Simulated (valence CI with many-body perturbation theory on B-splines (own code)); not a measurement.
Results of a calculation; reference values are marked as such.
## Hyperfine factors and g values of Lr90+

Level of theory: relativistic CI+MBPT: three valence electrons over a frozen Dirac-Fock core [Ne], a basis of 11 s, 11 p, 9 d, 7 f, 5 g, 2 h, 1 i functions for each j, with the one-electron correlation potential Σ1 (screened to all orders), the two-electron term Σ2, the three-electron term Σ3, Breit, model QED; selected single and double excitations, second order for the rest (own B-spline code, finite nucleus).

The last digits are not significant, and no measured levels were compared; by estimate large intervals hold to a few tenths of a per cent, small ones and those within an open d or f shell to about a per cent.

A/g_I is the dipole constant over the nuclear g factor μ/I (μ in nuclear magnetons, uniformly magnetised nucleus), B/Q the quadrupole constant per barn. Both hold the static response of the core; the bare values leave it out. Large factors of s and p1/2 electrons are usually good to 5 to 10 %; those of open d and f shells near neutrality can be off by tens of per cent, and small factors of p3/2, d and f electrons come from cancelling terms and can be off by a factor of two or in sign, in half-filled shells by more. B is blank for J = 1/2, where it vanishes, and for nearly pure S terms. Energies count from the lowest level.

Levels are named by their leading jj configuration (3d3/2^4 stands for four electrons in 3d with j = 3/2), which in mixed levels can hold well under half, so a name can repeat and another be missing. Letters in brackets count levels of one name in rising energy.

```tsv
Level	E (eV)	g	A/g_I (MHz)	A/g_I bare	B/Q (MHz/b)	B/Q bare
(3s^2 3p1/2) J=1/2	0.0	0.623	1.45e+07	1.43e+07		
(3s 3p1/2^2) J=1/2	295.2	1.997	3.70e+07	3.63e+07		
(3s^2 3p3/2) J=3/2	1900.2	1.305	721000	715000	1580000	1570000
(3s 3p1/2 3p3/2) J=3/2 [a]	2144.3	1.573	6680000	6570000	1300000	1290000
(3s 3p1/2 3p3/2) J=5/2	2173.4	1.305	1.07e+07	1.05e+07	1460000	1450000
(3s 3p1/2 3p3/2) J=3/2 [b]	2194.9	0.959	1820000	1810000	514000	512000
(3s 3p1/2 3p3/2) J=1/2	2219.9	1.296	-1.60e+07	-1.57e+07		
(3s^2 3d3/2) J=3/2	2269.2	0.843	-36600	-16200	475000	477000
(3s 3p1/2 3d3/2) J=3/2 [a]	2462.0	0.588	-2570000	-2500000	367000	371000
(3s 3p1/2 3d3/2) J=5/2	2493.5	0.987	1.05e+07	1.03e+07	228000	234000
(3p1/2^2 3p3/2) J=3/2	2496.4	1.160	3230000	3180000	1040000	1030000
(3s 3p1/2 3d3/2) J=1/2	2538.8	0.413	-1.65e+07	-1.62e+07		
(3s 3p1/2 3d3/2) J=3/2 [b]	2561.6	1.250	7390000	7270000	547000	544000
(3s^2 3d5/2) J=5/2	2618.8	1.174	193000	200000	303000	306000
(3p1/2^2 3d3/2) J=3/2	2816.4	0.768	394000	400000	288000	294000
(3s 3p1/2 3d5/2) J=5/2 [a]	2868.5	1.337	3240000	3200000	284000	286000
(3s 3p1/2 3d5/2) J=7/2	2893.1	1.211	7460000	7350000	189000	193000
(3s 3p1/2 3d5/2) J=5/2 [b]	2909.1	1.019	-19000	-1240	264000	265000
(3s 3p1/2 3d5/2) J=3/2	2913.1	1.113	-9950000	-9770000	161000	163000
(3p1/2^2 3d5/2) J=5/2	3218.0	1.175	126000	144000	256000	259000
(3s 3p3/2^2) J=5/2	4061.2	1.430	7990000	7860000	129000	127000
(3s 3p3/2^2) J=1/2	4119.6	1.942	3.71e+07	3.65e+07		
(3s 3p3/2^2) J=3/2	4130.5	1.175	-6560000	-6440000	-107000	-105000
(3s 3p3/2 3d3/2) J=5/2 [a]	4363.5	1.191	5930000	5840000	110000	109000
(3p1/2 3p3/2^2) J=3/2	4380.7	1.403	2690000	2650000	-119000	-119000
(3s 3p3/2 3d3/2) J=1/2 [a]	4395.7	2.119	2.32e+07	2.28e+07		
(3s 3p3/2 3d3/2) J=3/2 [a]	4399.4	1.229	-923000	-894000	102000	98400
(3s 3p3/2 3d3/2) J=7/2	4406.4	1.182	5750000	5660000	1850000	1840000
(3p1/2 3p3/2^2) J=1/2	4409.9	0.623	5550000	5470000		
(3s 3p3/2 3d3/2) J=5/2 [b]	4415.0	1.109	784000	787000	946000	938000
(3s 3p3/2 3d3/2) J=3/2 [b]	4456.1	1.012	2060000	2040000	-756000	-747000
(3s 3p3/2 3d3/2) J=5/2 [c]	4472.4	1.000	-152000	-135000	613000	614000
(3s 3p3/2 3d3/2) J=1/2 [b]	4486.6	0.614	1.09e+07	1.08e+07		
(3p1/2 3p3/2 3d3/2) J=5/2 [a]	4669.5	0.943	3740000	3690000	-106000	-103000
(3p1/2 3p3/2 3d3/2) J=3/2 [a]	4684.5	0.857	2060000	2040000	-867000	-858000
(3p1/2 3p3/2 3d3/2) J=1/2 [a]	4690.0	0.164	7340000	7220000		
(3p1/2 3p3/2 3d3/2) J=7/2	4697.7	0.986	2510000	2480000	1820000	1810000
(3s 3d3/2^2) J=3/2	4724.1	0.810	-4360000	-4270000	80600	78600
(3p1/2 3p3/2 3d3/2) J=5/2 [b]	4730.0	1.076	1060000	1060000	1110000	1100000
(3p1/2 3p3/2 3d3/2) J=1/2 [b]	4736.5	1.716	1.22e+07	1.20e+07
```

The calculation behind this took 1.7 min of wall time on one thread of Arm Neoverse V1. The host was shared with other jobs.
